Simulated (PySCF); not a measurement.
Work out the structure from these simulated measurements.

Formula: C4H13NSi2.

- XPS: Si2p3/2 106.3, Si2p3/2 106.4, C1s 290.5 (×2), C1s 291.2 (×2), N1s 404.0, Si1s 1846.0, Si1s 1846.2 eV [ΔSCF SCAN, pcX-2 on the ionised atom, pcseg-1 elsewhere, spin-free X2C, 2p3/2 from a spin–orbit splitting computed afterwards within the 2p shell]
- UV, first state: lowest singlet excitation: 5.56 eV (223 nm, f = 0.013) [TDDFT CAM-B3LYP/def2-SVPD]
- Rotational structure: rotational constants A, B, C: 3.489, 0.961, 0.816 GHz [PBE0-D3(BJ)/def2-SVP]
- 13C NMR: chemical shifts (computed TMS as zero) by class: 52.5 (2 C), 26.9 (2 C) ppm [GIAO PBE0/pcSseg-1]
- Valence photoelectron: vertical ionisation energy: 8.19 eV [ΔSCF CAM-B3LYP/def2-SVPD]
- Dipole: 1.30 D [CAM-B3LYP/def2-SVPD]

Electronic properties: PySCF, gas phase, density fitting. Levels stand in brackets. Geometry: PBE0-D3(BJ)/def2-SVP, one conformer, isolated molecule. Each NMR value is the plain mean over a class of atoms that symmetry, rotation or inversion makes alike.

Question: What is the compound? Reason from the data.

Answer: Numbering: `[SiH3:1][SiH2:2][N:3]1[CH2:4][CH2:5][CH2:6][CH2:7]1`. Its formula, C4H13NSi2, gives 1 degree of unsaturation: 1 ring and 0 π bonds in the structure found. 4 carbons fall into 2 classes; from least to most shielded: ring sp3 carbon bound to nitrogen [C4/C7] (52.5 ppm, 2 C), ring CH2 carbon [C5/C6] (26.9 ppm, 2 C). The core levels belong to: Si2p3/2 106.3 eV, SiH3 silicon [Si1]; Si2p3/2 106.4 eV, SiH2 silicon [Si2]; C1s 290.5 eV, ring CH2 carbon [C5/C6]; C1s 291.2 eV, sp3 carbon bound to nitrogen [C4/C7]; N1s 404.0 eV, silicon-bound nitrogen [N3]; Si1s 1846.0 eV, SiH3 silicon [Si1]; Si1s 1846.2 eV, SiH2 silicon [Si2]. One atom of each topological class was ionised and stands for its class. The first electron is taken from the HOMO, whose largest Löwdin shares are 0.52 on the silicon-bound nitrogen, 0.09 on the SiH2 silicon and 0.08 on each of 2 atoms of one kind (sp3 carbon bound to nitrogen). The optimised geometry has point group C1 and is an asymmetric top. Structure: `[SiH3][SiH2]N1CCCC1`. The assignments are read from this structure; whether some other isomer fits the data as well wasn't checked.

Run times: 4 timed runs behind this (inputs of 20 atoms) took 31 s to 5.1 min of wall time each, on one thread (processor not recorded). Of these: PBE0/pcSseg-1 NMR shielding, 31 s; TDDFT CAM-B3LYP/def2-SVPD, 2.1 min; PBE0-D3(BJ)/def2-SVP geometry optimisation, 5.1 min. This isn't a like-for-like benchmark.
